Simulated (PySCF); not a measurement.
```xyz
16

C      2.7695     1.1310    -0.4127
C      2.8413     0.0556     0.4223
O      1.6111    -0.4524     0.6409
C      0.7231     0.2951    -0.0563
C     -0.6654    -0.0832     0.0408
C     -1.2107    -1.1236     0.7631
C     -2.6217    -1.2040     0.6284
C     -3.1303    -0.2296    -0.1899
S     -1.8952     0.7948    -0.8041
C      1.3877     1.2912    -0.7280
H      3.6021     1.7374    -0.7620
H      3.6632    -0.4485     0.9235
H     -0.6020    -1.7981     1.3653
H     -3.2405    -1.9562     1.1194
H     -4.1684    -0.0546    -0.4686
H      0.9361     2.0451    -1.3693
```

Charge 0, multiplicity 1.

Problem. Give the Mulliken and meta-Löwdin atomic charges from ωB97X-D3(BJ)/def2-TZVP // PBE0-D3(BJ)/def2-SVP run with PySCF.

Solution. 
| atom | Mulliken (e) | meta-Löwdin (e) |
|---|---|---|
| C1 | -0.14 | -0.18 |
| C2 | -0.04 | 0.04 |
| O3 | -0.21 | -0.24 |
| C4 | 0.30 | 0.17 |
| C5 | 0.01 | -0.13 |
| C6 | -0.22 | -0.15 |
| C7 | -0.14 | -0.14 |
| C8 | -0.20 | -0.26 |
| S9 | 0.07 | 0.29 |
| C10 | -0.26 | -0.19 |
| H11 | 0.13 | 0.13 |
| H12 | 0.14 | 0.14 |
| H13 | 0.14 | 0.13 |
| H14 | 0.13 | 0.13 |
| H15 | 0.15 | 0.14 |
| H16 | 0.14 | 0.13 |
